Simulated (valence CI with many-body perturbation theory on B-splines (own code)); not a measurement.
## Basis-set convergence for At¹²⁺

Computed by valence CI with perturbative core correlation (CI+MBPT): five valence electrons over a frozen Dirac-Fock core [Xe] 4f14, a basis of 7 s, 7 p, 8 d, 6 f, 4 g, 1 h functions for each j, with the one-electron correlation potential Σ1, the two-electron term Σ2, the three-electron term Σ3, Breit, model QED; selected CI, second order for the rest, scaled by the run's own slope (own B-spline code, finite nucleus).

No measured spectrum was set against this ion. As an estimate, terms of the open shell hold to 2 to 4 % of their energy, and close levels can change places. Among the levels kept, up to 440 cm⁻¹ of a level comes from second order outside the variational space, and about a tenth of that is noise between levels of different J, which matters for small intervals. Only levels of the ground parity were solved; by the run's estimate the other parity begins above the list, which can be wrong where configurations are misplaced.

The reference run has the lowest level (5d3/2^4 5d5/2) J=5/2 and an ionisation energy of 236.555 eV. Its largest variational space holds 19995 state functions.

Levels are named by their leading jj configuration (3d3/2^4 stands for four electrons in 3d with j = 3/2), which in mixed levels can hold well under half, so a name can repeat and another be missing. Letters in brackets count levels of one name in rising energy.

Changed runs:
A. basis 6 s, 6 p, 5 d, 5 f, 1 g
B. basis 5 s, 5 p, 4 d, 4 f

Excitation energies of the reference run in cm⁻¹, and shifts in cm⁻¹:

| Level | Reference | A | B |
| --- | --- | --- | --- |
| (5d3/2^3 5d5/2^2) J=5/2 [a] | 26230 | +35 | +407 |
| (5d3/2^3 5d5/2^2) J=7/2 [a] | 42420 | +127 | +1021 |
| (5d3/2^3 5d5/2^2) J=3/2 [a] | 43994 | +142 | +926 |
| (5d3/2^3 5d5/2^2) J=11/2 | 45936 | +190 | +1072 |
| (5d3/2^3 5d5/2^2) J=9/2 | 49967 | +147 | +1208 |
| (5d3/2^3 5d5/2^2) J=5/2 [b] | 51542 | +104 | +1082 |
| (5d3/2^3 5d5/2^2) J=1/2 | 54406 | +164 | +1089 |
| (5d3/2^3 5d5/2^2) J=7/2 [b] | 60864 | +238 | +1701 |
| (5d3/2^2 5d5/2^3) J=5/2 [a] | 68596 | +137 | +959 |
| (5d3/2^3 5d5/2^2) J=3/2 [b] | 75051 | +298 | +1578 |
| (5d3/2^2 5d5/2^3) J=7/2 [a] | 75703 | +76 | +1126 |
| (5d3/2^2 5d5/2^3) J=11/2 | 78185 | +152 | +1115 |
| Ionisation energy (eV) | 236.555 | -0.065 | -0.135 |

Timing: 3 timed runs behind this needed 86 s to 4 min of wall time each, on one thread of Arm Neoverse V1. The hosts were shared with other jobs.
